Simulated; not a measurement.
Bk3+, 94 electrons, occupied as [Rn] 5f6 7p2 (not the ground configuration).

All-electron calculation, Dirac Kohn-Sham, LDA (Slater exchange, Perdew-Wang correlation), spin-unpolarised, spherical densities, finite nucleus; open shells are shared between the two j in proportion to 2j + 1; Fermi nuclear charge, rms radius 5.82 fm (estimated from 0.836 A^(1/3) + 0.57 fm). Program: a radial shooting solver on a logarithmic mesh with Libxc functionals.

Energy parts (eV):
| part | energy |
|---|---|
| total | -875669.99 |
| kinetic | 1103761.81 |
| electron-nucleus | -2285459.66 |
| Hartree | 319928.96 |
| exchange-correlation | -13901.10 |

Orbitals (lengths in bohr, moments of r in powers of bohr; r(90%) holds 90 % of the orbital's charge):
| orbital | occ. | eigenvalue (eV) | r(90%) | <1/r> |
|---|---|---|---|---|
| 1s1/2 | 2 | -131651.5 | 0.0235 | 134.9 |
| 2s1/2 | 2 | -25136.31 | 0.0827 | 34.55 |
| 2p1/2 | 2 | -24324.19 | 0.0712 | 34.59 |
| 2p3/2 | 4 | -19333.53 | 0.0858 | 24.23 |
| 3s1/2 | 2 | -6487.718 | 0.201 | 12.49 |
| 3p1/2 | 2 | -6108.574 | 0.193 | 12.42 |
| 3p3/2 | 4 | -4942.916 | 0.220 | 9.673 |
| 3d3/2 | 4 | -4338.483 | 0.196 | 9.580 |
| 3d5/2 | 6 | -4109.238 | 0.203 | 9.057 |
| 4s1/2 | 2 | -1737.460 | 0.421 | 5.366 |
| 4p1/2 | 2 | -1562.261 | 0.422 | 5.263 |
| 4p3/2 | 4 | -1249.949 | 0.475 | 4.316 |
| 4d3/2 | 4 | -970.4395 | 0.479 | 4.144 |
| 4d5/2 | 6 | -914.0839 | 0.494 | 3.959 |
| 4f5/2 | 6 | -545.6371 | 0.491 | 3.713 |
| 4f7/2 | 8 | -530.2932 | 0.499 | 3.644 |
| 5s1/2 | 2 | -431.4780 | 0.847 | 2.428 |
| 5p1/2 | 2 | -360.1592 | 0.882 | 2.319 |
| 5p3/2 | 4 | -280.6757 | 0.994 | 1.961 |
| 5d3/2 | 4 | -175.3910 | 1.11 | 1.747 |
| 5d5/2 | 6 | -163.4182 | 1.15 | 1.675 |
| 5f5/2 | 2.57143 | -48.4475 | 1.66 | 1.221 |
| 5f7/2 | 3.42857 | -46.6591 | 1.70 | 1.194 |
| 6s1/2 | 2 | -96.2789 | 1.81 | 1.052 |
| 6p1/2 | 2 | -73.8469 | 2.00 | 0.9520 |
| 6p3/2 | 4 | -59.0422 | 2.29 | 0.8082 |
| 7p1/2 | 0.666667 | -23.3754 | 4.49 | 0.3999 |
| 7p3/2 | 1.33333 | -20.5279 | 4.98 | 0.3563 |

The highest occupied level is 7p3/2 at -20.528 eV. The electron density at the nucleus is 9.411e+06 e/bohr^3. The density falls to 0.001 e/bohr^3 at r = 4.79 bohr.

The run behind this needed 0.29 s (wall time) on one thread (processor not recorded).
